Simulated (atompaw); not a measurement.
Te (Z = 52): PAW (atompaw) pseudisation with PBEsol, scalar-relativistic reference atom.

atompaw 4.2.0.5 input, output lines left out:

```
Te 52
GGA-PBESOL scalarrelativistic loggrid 1500 logderivrange -3 5 201
5 5 4 0 0 0
5 1 4
0 0 0
c
c
c
c
v
c
c
c
v
c
c
1
1.85 1.50 1.50 1.50
y
3.65
n
y
0.3
n
modrrkj vanderbiltortho sinc
2 1 troulliermartins
1.85
1.85
1.85
1.85
```

Problem. Does the generator finish with these settings?

Solution. No. atompaw 4.2.0.5 stopped with "atompaw: The overlap operator has at least one negative eigenvalue!": the overlap operator built from these waves and projectors is not positive definite.

Cost: the atompaw run behind this lasted 2.5 s of wall time on one thread (processor not recorded).
